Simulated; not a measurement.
Reactions of AlH8NSi2 (`N[SiH]([AlH2])[SiH3]`).

Isolated molecules relaxed with PBE0-D4/def2-TZVP; ΔE leaves out vibrations. CCSD(T)/CBS adds triple-zeta CCSD(T) − MP2 to the extrapolated MP2 energy (def2 sets, frozen cores). This one scheme is used for every species. Functionals use def2-TZVPP. Elements past krypton have def2 core potentials. For Sb outer-core shells are correlated without core-valence functions, which leaves a few kJ/mol of doubt a bond. Each species was taken in one conformer, which may not be the lowest.

| reaction | CCSD(T)/CBS(def2) (eV) |
| --- | --- |
| `N[SiH]([AlH2])[SiH3]` + `BBO` → `BB[O][AlH2]` + `N[SiH2][SiH3]` | -1.49 |
| `N[SiH]([AlH2])[SiH3]` + `ClC1(Cl)BO1` → `[AlH2][C]1(Cl)BO1` + `N[SiH]([SiH3])Cl` | ? |
| `N[SiH]([AlH2])[SiH3]` + `[SiH3]P` → `[SiH3]P[SiH3]` + `N[SiH2][AlH2]` | ? |
| `N[SiH]([AlH2])[SiH3]` + `CN[SiH2]CN` → `NC[SiH2][AlH2]` + `CN[SiH](N)[SiH3]` | -0.14 |
| `N[SiH]([AlH2])[SiH3]` + `CC(C)(C)O` → `CC(C)(C)[O][AlH2]` + `N[SiH2][SiH3]` | ? |
| `N[SiH]([AlH2])[SiH3]` + `CCB(O)S` → `CCB(S)O[SiH3]` + `N[SiH2][AlH2]` | -0.90 |
| `N[SiH]([AlH2])[SiH3]` + `BO` → `BO[SiH](N)[SiH3]` + `[AlH3]` | -1.08 |
| `N[SiH]([AlH2])[SiH3]` + `C[SiH](Cl)[SbH2]` → `C[SiH]([AlH2])[SbH2]` + `N[SiH]([SiH3])Cl` | -0.43 |
| `N[SiH]([AlH2])[SiH3]` + `BN(C)C=C` → `BN([SiH3])C=C` + `C[SiH](N)[AlH2]` | -0.97 |
| `N[SiH]([AlH2])[SiH3]` + `ClBCl` → `N[SiH]([SiH3])Cl` + `[AlH2][BH]Cl` | 0.00 |

(1) Fill in the missing values. (Best estimate.)

Largest T1 diagnostic: 0.015, for `[AlH2][C]1(Cl)BO1`.

Answers

(1) The program gave: `N[SiH]([AlH2])[SiH3]` + `ClC1(Cl)BO1` → `[AlH2][C]1(Cl)BO1` + `N[SiH]([SiH3])Cl`: -2.04 eV; `N[SiH]([AlH2])[SiH3]` + `[SiH3]P` → `[SiH3]P[SiH3]` + `N[SiH2][AlH2]`: -0.30 eV; `N[SiH]([AlH2])[SiH3]` + `CC(C)(C)O` → `CC(C)(C)[O][AlH2]` + `N[SiH2][SiH3]`: -1.48 eV.

Wall times of runs on species here (4 to 17 atoms): PBE0-D4/def2-TZVPP single point (27 runs), 0.35 to 11 s each on 2 to 4 threads, plus one NVIDIA H100 GPU for 4 of the runs; PBE0-D4/def2-TZVP vibrational analysis (17 runs), 6 s to 4 min each on 2 to 4 threads, plus one NVIDIA H100 GPU for one of the runs. They ran on various AMD EPYC, Arm Neoverse and Intel Xeon processors (where recorded). Some hosts and some GPUs were shared, and the program was a development build.
